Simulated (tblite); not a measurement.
Parent: `[F:1][C@H:2]1[CH2:3][SiH2:4][CH:5]=[CH:6][SiH2:7]1` with F1–C2–C3–Si4 -175°, C2–C3–Si4–C5 -46°, C3–Si4–C5–C6 14°, C5–C6–Si7–C2 14°, C4H9FSi2.

Computed geometry: GFN2-xTB, gas phase. One conformer each, not checked by frequencies here.

| coordinate of the parent | value |
| --- | --- |
| F1–C2 | 1.400 Å |
| C2–C3 | 1.518 Å |
| C3–Si4 | 1.899 Å |
| Si4–C5 | 1.885 Å |
| C5=C6 | 1.334 Å |
| C6–Si7 | 1.883 Å |
| C2–Si7 | 1.919 Å |
| F1–C2–C3 | 109.2° |
| F1–C2–Si7 | 108.2° |
| C3–C2–Si7 | 113.3° |
| C2–C3–Si4 | 111.4° |
| C3–Si4–C5 | 108.5° |
| Si4–C5–C6 | 125.1° |
| C5–C6–Si7 | 125.4° |
| C2–Si7–C6 | 106.9° |

Problem. How does the shared frame change in `[F:1][C@@H:2]1[SiH2:3][CH:4]=[CH:5][SiH2:6][C@H:7]1[F:8]` with F1–C2–Si3–C4 -70°, C2–Si3–C4–C5 -12°, C4–C5–Si6–C7 -12°, C5–Si6–C7–F8 -70°, C4H8F2Si2? Atoms pair as F1 = F1, C2 = C2, C3 = C7, Si4 = Si6, C5 = C5, C6 = C4, Si7 = Si3 (parent first).

Solution. 
```tsv
parent	relative	value in the relative	change
F1–C2	F1–C2	1.392 Å	-0.008
C2–C3	C2–C7	1.519 Å	+0.001
C3–Si4	C7–Si6	1.923 Å	+0.024
Si4–C5	Si6–C5	1.883 Å	-0.002
C5=C6	C5=C4	1.334 Å	0.000
C6–Si7	C4–Si3	1.883 Å	0.000
C2–Si7	C2–Si3	1.924 Å	+0.005
F1–C2–C3	F1–C2–C7	107.3°	-1.9
F1–C2–Si7	F1–C2–Si3	108.7°	+0.5
C3–C2–Si7	C7–C2–Si3	111.6°	-1.7
C2–C3–Si4	C2–C7–Si6	111.6°	+0.2
C3–Si4–C5	C7–Si6–C5	106.7°	-1.8
Si4–C5–C6	Si6–C5–C4	125.7°	+0.6
C5–C6–Si7	C5–C4–Si3	125.7°	+0.3
C2–Si7–C6	C2–Si3–C4	106.7°	-0.2
```

Of the parent's bonds, C3–Si4 changes most (+0.024 Å). Bonds of the relative outside the shared frame: C7–F8 1.392 Å. Point group C1 → C2.

Time and hardware: of two timed runs behind this (GFN2-xTB geometry optimisation; inputs of 16 atoms), the shorter took 0.6 s of wall time and the longer 1.1 s, on one thread of Arm Neoverse N1. The hosts were shared, so the times are rough.
